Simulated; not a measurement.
C2H6MoO2S (`C[O][Mo]([CH3])(=[O])=[S]`) at its PBE0-D4/def2-TZVP geometry, where that method's forces vanish. Total charge 0; spin multiplicity 1. Mo: def2 effective core potential.

| atom | x (Å) | y (Å) | z (Å) |
| --- | --- | --- | --- |
| C1 | -0.3432 | 2.2860 | -0.0180 |
| O2 | -0.4972 | 0.9549 | 0.4089 |
| Mo3 | 0.4654 | -0.5834 | 0.6876 |
| C4 | -0.2630 | -2.0536 | -0.6182 |
| O5 | 0.2616 | -1.2201 | 2.2206 |
| S6 | 2.5138 | -0.3725 | 0.2176 |
| H7 | -1.1730 | 2.5333 | -0.6846 |
| H8 | 0.6030 | 2.4195 | -0.5483 |
| H9 | -0.3752 | 2.9507 | 0.8486 |
| H10 | 0.2651 | -2.9961 | -0.4649 |
| H11 | -0.1313 | -1.7254 | -1.6515 |
| H12 | -1.3260 | -2.1934 | -0.3980 |

Question: For each bond, give half the difference of the two atoms' forces along it (eV/Å; positive pushes the atoms apart) under PBE-D4, r2SCAN-D4, B3LYP-D4, ωB97M-V in def2-TZVPP. (Best estimate.)

Answer: Computed: 
```tsv
bond	length (Å)	PBE-D4	r2SCAN-D4	B3LYP-D4	ωB97M-V
C1–O2	1.406	0.06	0.18	0.18	0.39
C1–H7	1.093	0.10	-0.05	-0.10	-0.16
C1–H8	1.093	0.08	-0.06	-0.08	-0.11
C1–H9	1.093	0.09	-0.07	-0.10	-0.13
O2–Mo3	1.836	0.05	0.02	0.05	0.00
Mo3–C4	2.097	-0.27	-0.15	0.08	0.19
Mo3–O5	1.672	1.03	0.58	0.43	-0.42
Mo3–S6	2.112	0.32	0.20	0.24	-0.16
C4–H10	1.091	0.11	-0.01	-0.08	-0.07
C4–H11	1.092	0.10	-0.02	-0.08	-0.07
C4–H12	1.094	0.09	-0.03	-0.08	-0.06
```

B3LYP here is the variant with VWN-RPA as its local correlation; programs differ in this.

Wall times of runs on this molecule (12 atoms): PBE-D4/def2-TZVPP single point, 3.8 s; PBE0-D4/def2-TZVPP single point, 4.8 s; r2SCAN-D4/def2-TZVPP single point, 8 s; B97M-V/def2-TZVPP single point, 15 s; PBE0-D4/def2-TZVP relaxation, 79 s; PBE0-D4/def2-TZVP vibrational analysis, 4.2 min. They ran on 4 threads of Arm Neoverse V2. The hosts were shared, so the times are rough. The program was a development build.
